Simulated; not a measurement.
All-electron atom: No52+ in [Kr] 4d10 4f4.

All-electron calculation, Dirac Kohn-Sham, SOGGA, spin-unpolarised, spherical densities, finite nucleus; open shells fill j = l - 1/2 first; Fermi nuclear charge, rms radius 5.9 fm (estimated from 0.836 A^(1/3) + 0.57 fm). Program: a radial shooting solver on a logarithmic mesh with Libxc functionals.

Energy parts (eV):
| part | energy |
|---|---|
| total | -949666.84 |
| kinetic | 1254103.98 |
| electron-nucleus | -2399377.00 |
| Hartree | 208340.89 |
| exchange-correlation | -12734.71 |

Orbitals (lengths in bohr, moments of r in powers of bohr):
orbital,occ.,eigenvalue (eV),<r^2>,<r^4>,small-component weight
1s1/2,2,-151947.6,0.0001930,1.109e-07,1.63e-01
2s1/2,2,-31581.41,0.002790,0.00001418,3.92e-02
2p1/2,2,-30700.42,0.001866,7.777e-06,3.96e-02
2p3/2,4,-24214.73,0.003018,0.00001795,3.18e-02
3s1/2,2,-10040.20,0.01798,0.0004922,1.38e-02
3p1/2,2,-9630.164,0.01592,0.0004063,1.38e-02
3p3/2,4,-8076.487,0.02171,0.0007334,1.16e-02
3d3/2,4,-7439.353,0.01604,0.0004484,1.14e-02
3d5/2,6,-7144.553,0.01754,0.0005257,1.09e-02
4s1/2,2,-4303.304,0.07560,0.008044,5.74e-03
4p1/2,2,-4113.302,0.07345,0.007749,5.66e-03
4p3/2,4,-3631.830,0.09316,0.01230,4.87e-03
4d3/2,4,-3338.550,0.08684,0.01114,4.68e-03
4d5/2,6,-3248.404,0.09216,0.01248,4.51e-03
4f5/2,4,-2888.892,0.07498,0.008876,4.18e-03
4f7/2,0,-2860.875,0.07709,0.009330,4.11e-03
5s1/2,0,-2352.262,0.2359,0.07475,2.85e-03
5p1/2,0,-2261.637,0.2378,0.07668,2.79e-03
5p3/2,0,-2067.880,0.2846,0.1091,2.51e-03
5d3/2,0,-1928.313,0.2862,0.1124,2.40e-03
5d5/2,0,-1890.886,0.2985,0.1221,2.34e-03
5f5/2,0,-1728.015,0.2884,0.1174,2.15e-03
5f7/2,0,-1716.190,0.2933,0.1213,2.12e-03

The highest occupied level is 4f5/2 at -2888.9 eV. Summed over all electrons, <r^2> = 2.217 bohr^2, which gives a Langevin (diamagnetic) susceptibility term of -1.76 x 10^-6 cm^3/mol. The electron density at the nucleus is 1.444e+07 e/bohr^3.

The run behind this took 0.11 s (wall time) on one thread (processor not recorded).
